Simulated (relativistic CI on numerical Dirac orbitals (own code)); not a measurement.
Radial Dirac CI calculation of Pb42+.

Command:

```sh
python run_levels.py task.json out
```

Input:

```
atom Pb  Z=82  charge=42  electrons=40
nucleus A=208  rms_radius_fm=5.5012
hamiltonian dirac-coulomb  breit=on  qed=on  c_scale=1
orbitals kli  potential=per-configuration
slater_scale 1
correlation none
mixing on
grid step=0.0125 r_max=3.5
scf mixing=0.4 start=green max_iterations=150 tolerance=1e-06 node_fill=0.05
configurations
  [Kr] 4d4
  [Kr] 4d3 4f
  [Ar] 3d10 4s 4p6 4d5
end
```

Output:

```
SCF 1: [Kr] 4d4
 iter      energy (Ha)   residual   last orbital (Ha)
    1    -19541.508442   7.53e+00   -120.73632
    2    -19711.161903   4.17e+00    -98.75605
    3    -19783.355651   2.11e-01    -76.28178
    4    -19783.548405   1.34e-01    -76.73588
    5    -19783.623207   1.67e-03    -76.02414
    6    -19783.623255   3.46e-04    -76.03248
    7    -19783.623244   4.22e-05    -76.03271
    8    -19783.623247   9.88e-07    -76.03251
SCF 2: [Kr] 4d3 4f
 iter      energy (Ha)   residual   last orbital (Ha)
    1    -19529.795365   7.53e+00   -114.38100
    2    -19701.341117   4.17e+00    -90.78626
    3    -19774.077290   2.18e-01    -67.51576
    4    -19774.305752   1.35e-01    -67.89565
    5    -19774.382188   3.23e-03    -67.13711
    6    -19774.382229   4.94e-04    -67.15497
    7    -19774.382224   4.42e-05    -67.15666
    8    -19774.382225   3.35e-07    -67.15636
SCF 3: [Ar] 3d10 4s 4p6 4d5
 iter      energy (Ha)   residual   last orbital (Ha)
    1    -19519.930247   7.54e+00   -120.73632
    2    -19691.742029   4.17e+00    -98.70832
    3    -19764.545247   2.11e-01    -76.25519
    4    -19764.744377   1.35e-01    -76.73055
    5    -19764.819445   1.64e-03    -76.00697
    6    -19764.819506   3.61e-04    -76.01489
    7    -19764.819496   3.82e-05    -76.01501
    8    -19764.819498   5.58e-07    -76.01483
orbital energies (Ha): 3p3/2 -181.2639  3d3/2 -164.9705  3d5/2 -161.0386  4p1/2 -89.9685  4p3/2 -84.2618  4s -94.3935  4d3/2 -77.2351  4d5/2 -76.0325
configuration averages (Ha): Dirac-Coulomb, Breit, QED
  4s2 4d4                     -19783.623247   24.311154   17.063652
  4s2 4d3 4f                  -19774.382225   24.273311   17.063101
  4s 4d5                      -19764.819498   24.268647   16.989442
levels: no., configuration, term, J, E (cm-1), weight
   1 4s2 4d4                3P   0                0.0  0.60
   2 4s2 4d4                5D   1           218507.5  0.58
   3 4s2 4d4                3F   4           268706.4  0.28
   4 4s2 4d4                5D   2           276255.3  0.35
   5 4s2 4d4                3F   3           289332.8  0.30
   6 4s2 4d4                5D   0           471245.9  0.66
   7 4s2 4d4                5D   2           474948.8  0.52
   8 4s2 4d4                3H   4           485683.9  0.40
   9 4s2 4d4                5D   3           490655.5  0.49
  10 4s2 4d4                3H   5           509519.3  0.67
  11 4s2 4d4                1I   6           523671.5  0.53
  12 4s2 4d4                3D   1           523789.1  0.42
  13 4s2 4d4                3F   3           538138.8  0.45
  14 4s2 4d4                3G   4           541880.2  0.54
lowest total energy -19745.184168 Ha
end: converged
```

Against the reference input this run has: SCF tolerance 1e-06. The reference run ends at -19745.184168 Ha with Breit and QED terms. The change (SCF tolerance 1e-06) leaves the energy and the levels as they were.
